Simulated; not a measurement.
Reactions of C5H10O2, SMILES `CC(C)CC(=O)O`.

Computed with an electronic-structure code on PBE0-D4/def2-TZVP structures; ΔE is electronic, products minus reactants. CBS: MP2 limit from def2 TZ/QZ plus the TZ coupled-cluster correction, frozen cores. This one scheme is used for every species, atoms too. Functionals use def2-TZVPP. B3LYP here is the variant with VWN-RPA as its local correlation; programs differ in this. Open shells (•) are unrestricted, without spin–orbit coupling. Spin–orbit coupling would lower the free atoms: a little for C, O. Each species was taken in one conformer, which may not be the lowest.

```json
{"reaction": "`CC(C)CC(=O)O` + `C=C[Si](N)(O)Cl` → `C=C[Si](N)(Cl)OC` + `CCCC(=O)O`", "CCSD/CBS(def2) (kJ/mol)": "59", "B2PLYP (kJ/mol)": "54", "HF/CBS(def2) (kJ/mol)": "45", "B3LYP-D4 (kJ/mol)": "49"}
{"reaction": "`CC(C)CC(=O)O` + H₂S → `O=C(O)CS` + propane", "CCSD/CBS(def2) (kJ/mol)": "28", "B2PLYP (kJ/mol)": "21", "HF/CBS(def2) (kJ/mol)": "19", "B3LYP-D4 (kJ/mol)": "21"}
{"reaction": "`CC(C)CC(=O)O` → `CCOC(=O)CC`", "CCSD/CBS(def2) (kJ/mol)": "36", "B2PLYP (kJ/mol)": "29", "HF/CBS(def2) (kJ/mol)": "21", "B3LYP-D4 (kJ/mol)": "27"}
{"reaction": "`CC(C)CC(=O)O` → `[CH2]` (triplet) + `CCCC(=O)O`", "CCSD/CBS(def2) (kJ/mol)": "431", "B2PLYP (kJ/mol)": "429", "HF/CBS(def2) (kJ/mol)": "289", "B3LYP-D4 (kJ/mol)": "431"}
{"reaction": "`CC(C)CC(=O)O` → 5 C• + 10 H• + 2 O•", "CCSD/CBS(def2) (kJ/mol)": "6952", "B2PLYP (kJ/mol)": "6992", "HF/CBS(def2) (kJ/mol)": "5170", "B3LYP-D4 (kJ/mol)": "7054"}
```

(1) Give the CCSD(T)/CBS values in the same order. (Best estimate.)

Largest T1 diagnostic: 0.014, for `O=C(O)CS`.

Answers

(1) Computed: 61, 29, 37, 443, 7057 kJ/mol.

Wall times of runs on species here (3 to 17 atoms): PBE0-D4/def2-TZVPP single point (9 runs), 0.25 to 8.5 s each on 2 threads, plus one NVIDIA H100 GPU for 5 of the runs; PBE0-D4/def2-TZVP vibrational analysis (4 runs), 1.9 s to 2.9 min each on 2 threads. They ran on AMD EPYC 7R13 or Arm Neoverse V2 (where recorded). Some hosts and some GPUs were shared, so the times are rough. The program was a development build.
